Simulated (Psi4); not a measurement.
HClSSi (SMILES S[Si]Cl), singlet, at a GFN2-xTB geometry.

Here is a job for Psi4.
```
memory 2 GB

molecule {
0 1
  Si    0.07288990   -0.05166997    0.94297054
  Cl    1.18720283   -1.08135705   -0.42278007
  S    -1.20173488    1.09506596   -0.41025631
  H    -1.97514863    1.58539415    0.54977440
}

set basis aug-cc-pvdz
set freeze_core true

energy('qcisd(t)')
print_variables()
```

### Question
What does this run give for the nuclear repulsion energy, total energy, number of basis functions, MP2 correlation energy?

### Answer

```yaml
nuclear_repulsion_energy: 171.7960 Eh
total_energy: -1147.0317 Eh
number_of_basis_functions: 90
MP2 correlation energy: -0.3710 Eh
```
